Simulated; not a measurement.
Reactions of C2H7GaO (`OC[CH2][GaH2]`).

Gas-phase electronic energies from the program, PBE0-D4/def2-TZVP geometries. CCSD(T)/CBS adds triple-zeta CCSD(T) − MP2 to the extrapolated MP2 energy (def2 sets, frozen cores). This one scheme is used for every species. Double bonds are as drawn, so ΔE can hold a change between cis and trans. For As, Ga, Ge outer-core shells are correlated without core-valence functions, which leaves a few kJ/mol of doubt a bond. Scalar relativity is left out up to krypton. Each species was taken in one conformer, which may not be the lowest. Close contacts that the SMILES don't draw, and that count in the energies: Ga···O 2.21 Å in `OC[CH2][GaH2]`.

| reaction | HF/CBS(def2) (kJ/mol) | CCSD(T)/CBS(def2) (kJ/mol) |
| --- | --- | --- |
| `OC[CH2][GaH2]` + `N[AsH2]` → `OCN[AsH2]` + `[CH3][GaH2]` | 15 | 26 |
| `OC[CH2][GaH2]` + `[SiH3]N[SiH3]` → `[SiH3][N]([SiH3])[GaH2]` + `CCO` | -60 | -55 |
| `OC[CH2][GaH2]` + `[AsH3]` → `OCC[AsH2]` + `[GaH3]` | 35 | 52 |
| `OC[CH2][GaH2]` + `[AsH3]` → `OC[AsH2]` + `[CH3][GaH2]` | 24 | 31 |
| `OC[CH2][GaH2]` + `CO[SiH](C)O` → `CO[SiH](O)[GaH2]` + `CCCO` | 51 | 66 |
| `OC[CH2][GaH2]` + `NB1CS1` → `[GaH2][NH]B1CS1` + `CCO` | -62 | -44 |
| `OC[CH2][GaH2]` + `C/C=N/C` → `C/N=[C](\C)[GaH2]` + `CCO` | 42 | 45 |
| `OC[CH2][GaH2]` + `C[CH2][GeH2][SiH3]` → `[SiH3][GeH2][GaH2]` + `CCCCO` | -31 | -9 |
| `OC[CH2][GaH2]` + `BO` → `OBCCO` + `[GaH3]` | -6 | 17 |
| `OC[CH2][GaH2]` + `O[SiH](S)Cl` → `S[SiH](Cl)[O][GaH2]` + `CCO` | -110 | -79 |

Largest T1 diagnostic: 0.014, for `[GaH2][NH]B1CS1`.

Wall-clock times of runs on species here (4 to 15 atoms): PBE0-D4/def2-TZVP relaxation (25 runs), 1.4 s to 3 min each on 2 to 4 threads, plus one NVIDIA H100 GPU for 6 of the runs; PBE0-D4/def2-TZVP vibrational analysis (20 runs), 4.7 s to 3.7 min each on 2 to 4 threads, plus one NVIDIA H100 GPU for 3 of the runs. They ran on various AMD EPYC, Arm Neoverse and Intel Xeon processors (where recorded). Some hosts and some GPUs were shared with other jobs. The program was a development build.
